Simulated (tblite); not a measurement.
Input of a run (GFN2-xTB geometry optimisation, gas phase (tblite 0.8.0)), started from a force field or distance geometry:
```
{"job": {"kind": "relax", "xc": "GFN2-xTB", "basis": "xTB"}, "charge": 0, "multiplicity": 1}
C      2.941200    -0.018100     1.033300
P      1.822600    -0.554300    -0.336200
C      0.491700    -1.381000     0.663400
C     -0.743400    -1.710900    -0.205600
Si    -1.606700    -0.224800    -0.969500
Si    -2.752200     0.937300     0.658000
C     -0.212200     0.868000    -1.663100
C      0.986200     1.053500    -0.709000
H      2.391700     0.530900     1.808100
H      3.716600     0.635200     0.650200
H      3.406900    -0.881900     1.502400
H      0.193800    -0.740100     1.504400
H      0.884400    -2.301100     1.093900
H     -1.466400    -2.263100     0.413300
H     -0.452200    -2.387000    -1.006800
H     -2.527800    -0.650300    -2.054500
H     -1.790200     1.347700     1.728300
H     -3.799700     0.073000     1.265400
H     -3.372400     2.162200     0.093700
H     -0.622600     1.849600    -1.904500
H      0.124900     0.425400    -2.597700
H      0.662500     1.537700     0.218000
H      1.718700     1.719100    -1.175400
```

Output (eV, eV/Å):
```
step      E/eV     max force
  0    -661.35325    0.758
  1    -661.38978    0.383
  2    -661.40999    0.236
  3    -661.42276    0.244
  4    -661.43476    0.307
  5    -661.44615    0.324
  6    -661.45722    0.276
  7    -661.46534    0.255
  8    -661.47109    0.177
  9    -661.47498    0.146
 10    -661.47819    0.134
 11    -661.48094    0.139
 12    -661.48272    0.078
 13    -661.48373    0.066
 14    -661.48439    0.052
 15    -661.48489    0.052
 16    -661.48530    0.055
 17    -661.48566    0.049
 18    -661.48596    0.045
 19    -661.48623    0.043
 20    -661.48644    0.044
 21    -661.48660    0.033
 22    -661.48673    0.024
 23    -661.48684    0.020
 24    -661.48693    0.021
 25    -661.48700    0.024
 26    -661.48707    0.019
 27    -661.48712    0.015
 28    -661.48717    0.017
 29    -661.48722    0.019
 30    -661.48726    0.017
 31    -661.48731    0.020
 32    -661.48737    0.019
 33    -661.48743    0.018
 34    -661.48747    0.014
 35    -661.48751    0.014
 36    -661.48754    0.014
 37    -661.48759    0.017
 38    -661.48763    0.013
 39    -661.48765    0.011
 40    -661.48767    0.009
```

Question: Summarise the run.

Answer: The energy falls by 0.134 eV over 40 L-BFGS steps, the largest force on an atom goes from 0.76 to 0.009 eV/Å, and the atoms move by 0.070 Å rms after alignment. The bond that changes most is C4–Si5 (sp3 carbon bound to silicon to SiH silicon), which lengthens by 0.030 Å. Bonds longer at the end by more than 0.005 Å: 5 of 23; shorter: 8. Among the angles that change most is Si5–Si6–H17, from 108.9° to 114.0°. The energy never rose by more than 1e-5 eV on the way. The first step brought 27 % of the lowering.

Question: What are the final bond lengths?

Answer: C1–P2 1.851 Å, P2–C3 1.861 Å, C3–C4 1.525 Å, C4–Si5 1.911 Å, Si5–Si6 2.320 Å, Si5–C7 1.911 Å, C7–C8 1.525 Å, P2–C8 1.861 Å, C1–H9 1.089 Å, C1–H10 1.089 Å, C1–H11 1.089 Å, C3–H12 1.096 Å, C3–H13 1.096 Å, C4–H14 1.093 Å, C4–H15 1.092 Å, Si5–H16 1.477 Å, Si6–H17 1.470 Å, Si6–H18 1.465 Å, Si6–H19 1.465 Å, C7–H20 1.093 Å, C7–H21 1.092 Å, C8–H22 1.096 Å, C8–H23 1.096 Å. Numbering counts from 1 in the input's order; the species is `CP1CC[SiH]([SiH3])CC1`.

GFN2-xTB frequencies show an imaginary mode (43i cm⁻¹), so the point is no minimum at that level.

The numbers are calculated, not measured.
